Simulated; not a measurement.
Total energies of Ag(CNMe)Cl (C₂H₃AgClN) from the program at PBE0-D4/def2-TZVPD, gas phase (1 Eh = 27.2114 eV = 2625.5 kJ/mol). The reference geometry is relaxed at PBE0-D4/def2-SVP.

```csv
state,geometry,energy (Eh)
charge 0 singlet,reference,-739.74993
charge -1 doublet,reference,-739.74017
free Ag atom (doublet),–,-146.96650
free C atom (triplet),–,-37.80543
free N atom (quartet),–,-54.54388
free H atom (doublet),–,-0.50104
free Cl atom (doublet),–,-459.99797
```

In the def2 sets Ag takes a core potential; there is no spin–orbit coupling.

**Question.** Work out the vertical electron affinity, to the doublet.

**Answer.** E(charge 0 singlet) − E(charge -1 doublet) = -739.74993 − (-739.74017) = -0.00976 Eh = -0.27 eV; negative, so the extra electron isn't bound.

**Question.** What is the binding energy per atom against free atoms?

**Answer.** Atoms: 1 × (-146.96650) + 2 × (-37.80543) + 1 × (-54.54388) + 3 × (-0.50104) + 1 × (-459.99797) = -738.62233 Eh. Binding: -738.62233 − (-739.74993) = 1.12760 Eh = 30.68 eV, or 3.84 eV for each of 8 atoms (no zero-point energy, no counterpoise term).

At PBE0-D4/def2-TZVPD the highest occupied level of the charge -1 doublet lies above zero (up to 1.51 eV). By energy differences it is unbound by 0.27 eV (vertical, to the charge 0 singlet, at PBE0-D4/def2-TZVPD) and held by the finite basis.

Timing: of two timed runs behind this (PBE0-D4/def2-TZVPD single point; inputs of 8 atoms), the shorter took 2.9 s of wall time and the longer 52 s, on 4 threads of Arm Neoverse V2. Launch command: `dft run in.yaml --threads 4 --pin off --events-out ev --progress --plain --max-ram 3916MiB`. The hosts were shared with other jobs. The program was a development build.
